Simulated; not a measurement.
Results of a calculation; reference values are marked as such.
Problem. These are the eigenvalues of the occupied orbitals of an atom or ion with whole-number occupations (eV). Code: a radial shooting solver on a logarithmic mesh with Libxc functionals. Model: scalar-relativistic Kohn-Sham, PBE, spin-polarised, spherical densities, point nucleus.

| orbital | eigenvalue |
|---|---|
| 1s | -104256.6 |
| 2s | -19169.90 |
| 2p | -16145.71 |
| 3s | -4764.539 |
| 3p | -3915.388 |
| 3d | -3130.188 |
| 4s | -1178.362 |
| 4p | -900.6643 |
| 4d | -604.7630 |
| 4f | -284.9581 |
| 5s | -254.8840 |
| 5p | -172.0385 |
| 5d | -81.5948 |
| 6s | -47.2441 |
| 6p | -28.6593 |

Which element is it, and in what charge state? The configuration may be excited. Open shells, if any, are filled with parallel spins first.

Solution. Z = 88, radium, charge +2: Ra2+ in [Rn]. The list shows which subshells hold electrons but not how many an open one holds; the 1s level, -3831.4 hartree, gives Z - s = 87.5 by -(Z - s)^2/2, which with screening and relativity narrows Z to a few neighbours, and the depths of the outer levels then fix element, charge and occupations together.

Timing: the calculation behind this took 0.36 s of wall time on one thread (processor not recorded).
